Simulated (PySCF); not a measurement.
Compound: C₃H₉Cl₃Si₂.
Atom-mapped SMILES: `[CH3:1][Si:2]([CH3:3])([Cl:4])[Si:5]([CH3:6])([Cl:7])[Cl:8]` (hydrogens: H9, H10, H11 on C1; H12, H13, H14 on C3; H15, H16, H17 on C6)

Theory: PBE0-D3(BJ)/def2-SVP geometry optimisation, gas phase (PySCF 2.14.0).

(1) Give the optimised bond lengths and angles.

Results:

(1) 
```csv
bond,length (bohr)
"C1–Si2, Si2–C3",3.529
Si2–Cl4,3.960
Si2–Si5,4.408
Si5–C6,3.512
"Si5–Cl7, Si5–Cl8",3.935
C1–H9 and 5 like bonds,2.080
"C6–H15, C6–H16, C6–H17",2.080
```

Bonds in one row agree within 0.02 bohr and their mean is given. A selection of angles:
```csv
angle,degrees
Si2–C1–H9,111.0
Si2–C1–H11,109.5
H9–C1–H10,108.3
H10–C1–H11,108.7
C1–Si2–C3,113.0
C1–Si2–Cl4,108.6
C1–Si2–Si5,110.5
Cl4–Si2–Si5,105.1
Si2–Si5–C6,116.6
Si2–Si5–Cl7,105.5
Si2–Si5–Cl8,108.4
C6–Si5–Cl7,109.5
Cl7–Si5–Cl8,107.8
Si5–C6–H15,110.1
Si5–C6–H16,111.0
H15–C6–H16,108.9
```

Torsions: C1–Si2–Si5–C6 71° (synclinal). The mirror-image conformer, all signs reversed, is as good.

Si5 (chlorine-bound silicon) is distorted tetrahedral (angles from 105.5° to 116.6°). Si2 (chlorine-bound silicon) is distorted tetrahedral (angles from 105.1° to 113.0°).

Point group: C1 (no symmetry element, even within 0.4 Å). Whether it is a minimum is left open (no frequencies). The numbers are those of one conformer.

On an Arm Neoverse V1 with one thread, no GPU, shared host, this took 9.5 min wall. That covers the optimisation of the geometry.
